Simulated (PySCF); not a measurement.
# Static response to an electric field

Compound: C₆H₁₄Ge.
Structure used (PBE0-D3(BJ)/def2-SVP), in Å, numbered top down from 1:
```
atom  x, y, z in Å
C1    -1.957    1.409    0.795
C2    -1.342    0.026    0.609
C3    -2.326   -0.965   -0.005
Ge4    0.307    0.126   -0.463
C5     1.623   -1.353   -0.401
C6     2.732   -0.286   -0.225
C7     1.943    0.939    0.301
H8    -2.257    1.848   -0.171
H9    -1.257    2.112    1.275
H10   -2.862    1.360    1.425
H11   -1.020   -0.356    1.594
H12   -1.889   -1.970   -0.114
H13   -3.233   -1.063    0.616
H14   -2.652   -0.636   -1.006
H15   -0.031    0.608   -1.896
H16    1.744   -2.041   -1.249
H17    1.478   -1.950    0.514
H18    3.169   -0.046   -1.208
H19    3.571   -0.600    0.421
H20    1.882    0.947    1.401
H21    2.297    1.925   -0.033
```

Level: PBE0/def2-SVPD (PySCF), static field, nuclei fixed, core orbitals frozen in the response. The polarisability tensor in these axes (au):

```
x   124.20  -2.98  -2.42
y    -2.98  97.02   3.08
z    -2.42   3.08  89.41
```

**Question.** Diagonalise the tensor; give its mean and Δα, where Δα² is half the sum of the squared differences of the eigenvalues.

**Answer.** Principal values 88.27, 97.62 and 124.73 au; mean 103.54 au = 15.34 Å³ = 17.07 × 10⁻⁴⁰ C²·m²/J; Δα = 32.80 au (32 % of the mean).

**Question.** What is the dipole moment, and where does it point?

**Answer.** (-0.42, -0.11, 0.56) D, 0.71 D in size, pointing from the negative to the positive side. Measured along this direction, the outermost atoms are H18 at the negative end and H10 and H13 at the positive end.

**Question.** Give the eigenvalues of the traceless quadrupole moment Θ = ½Σq(3rr − r²1), origin at the centre of nuclear charge.

**Answer.** -0.82, -0.34, 1.16 D·Å. The values depend on the origin, since the dipole doesn't vanish. The electronic extent ⟨r²⟩ about the same centre is 1268 bohr², a root-mean-square distance of 2.08 Å for the 82 electrons.

**Question.** Find the Langevin capture rate constant for NH4+ (18.034 u) meeting this molecule (160.031 u), k = 2.342 × 10⁻⁹ cm³/s × √(α in Å³ / reduced mass in u).

**Answer.** The reduced mass is 16.21 u, so k = 2.28 × 10⁻⁹ cm³/s. The formula leaves out the permanent dipole, which adds to the capture rate.

**Question.** In TDDFT the mean static polarisability is Σ f/ω² over all singlet excitations (ω in hartree). How much of it do the 6 lowest give? Their energies (eV) and oscillator strengths: 6.66, 0.0094; 6.86, 0.0008; 7.05, 0.0029; 7.19, 0.0236; 7.20, 0.1279; 7.33, 0.0304.

**Answer.** They add up to 2.79 au, 2.7 % of the 103.54 au; the largest single term is 1.83 au, from the state at 7.20 eV. Terms in order: 0.16, 0.01, 0.04, 0.34, 1.83, 0.42 au. Higher excitations give the rest. The strengths listed sum to 0.195.

**Question.** What would n − 1 = 2πNα be for an ideal gas of these molecules at 273.15 K and 1 atm, electronic part alone?

**Answer.** N = p/kT = 2.6868 × 10¹⁹ cm⁻³, so n − 1 = 2π × N × 15.34 × 10⁻²⁴ cm³ = 2590 × 10⁻⁶ at long wavelengths.

**Question.** Rayleigh depolarisation ratio (linearly polarised light, static tensor)?

**Answer.** ρ = 3Δα²/(45ᾱ² + 4Δα²) = 3228.2/(482450 + 4304.3) = 0.00663.

The structure is a single PBE0-D3(BJ)/def2-SVP conformer in the gas phase; no vibrational or solvent corrections. The calculation is non-relativistic, for germanium too.

The TDDFT PBE0/def2-SVPD run behind this (21 atoms in its input) took 62 s (wall time) on one thread of Intel Xeon Platinum 8581C, with a peak memory of 1.3 GiB. The host was shared with other jobs.
